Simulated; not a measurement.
`C[O][Al][CH3]` radical. Charge 0, multiplicity 2.

```json
{"atom": "C1", "x (Å)": "1.427", "y (Å)": "1.052", "z (Å)": "-0.441"}
{"atom": "O2", "x (Å)": "1.380", "y (Å)": "-0.342", "z (Å)": "-0.385"}
{"atom": "Al3", "x (Å)": "0.239", "y (Å)": "-1.535", "z (Å)": "-0.015"}
{"atom": "C4", "x (Å)": "-1.586", "y (Å)": "-0.973", "z (Å)": "0.487"}
{"atom": "H5", "x (Å)": "0.471", "y (Å)": "1.518", "z (Å)": "-0.167"}
{"atom": "H6", "x (Å)": "1.685", "y (Å)": "1.383", "z (Å)": "-1.453"}
{"atom": "H7", "x (Å)": "2.195", "y (Å)": "1.433", "z (Å)": "0.240"}
{"atom": "H8", "x (Å)": "-1.533", "y (Å)": "-0.236", "z (Å)": "1.295"}
{"atom": "H9", "x (Å)": "-2.211", "y (Å)": "-1.805", "z (Å)": "0.812"}
{"atom": "H10", "x (Å)": "-2.067", "y (Å)": "-0.495", "z (Å)": "-0.373"}
```

(1) What are the harmonic wavenumbers in cm⁻¹ at PBE0-D4/def2-TZVP (finite differences of forces, unscaled)? (Best estimate.)

(2) Is this a minimum?

(3) Give the ideal-gas thermochemistry at 298.15 K and 1 bar (rigid rotor, harmonic oscillator; point group C1, symmetry number 1).

(4) And at 400, 500, 600, 800 and 1000 K?

## Answers

(1) The program gave: 45, 82, 86, 139, 232, 565, 574, 659, 732, 1169, 1178, 1183, 1217, 1428, 1440, 1481, 1492, 1500, 2999, 3033, 3061, 3076, 3114, 3146.

(2) Yes, all 24 modes are real.

(3) Zero-point energy 201.2 kJ/mol; H(298) − E = 222.2 kJ/mol; entropy 354.6 J/(mol·K), of which translation 162.4, rotation 106.3, vibration 80.1, electronic 5.8; G(298) − E = 116.5 kJ/mol. Modes under 100 cm⁻¹ are hindered rotations or soft bends, so the harmonic entropy is rough.

(4) 
| T (K) | H − E (kJ/mol) | S (J/mol/K) | G − E (kJ/mol) |
| --- | --- | --- | --- |
| 400 | 232.7 | 384.7 | 78.8 |
| 500 | 244.5 | 411.0 | 39.0 |
| 600 | 257.6 | 434.9 | -3.3 |
| 800 | 287.3 | 477.4 | -94.7 |
| 1000 | 320.4 | 514.3 | -193.9 |

Wall-clock times of runs on this molecule (10 atoms): PBE0-D4/def2-TZVP vibrational analysis, 97 s; PBE0-D4/def2-TZVP relaxation, 98 s. They ran on 4 threads (processor not recorded). The program was a development build.
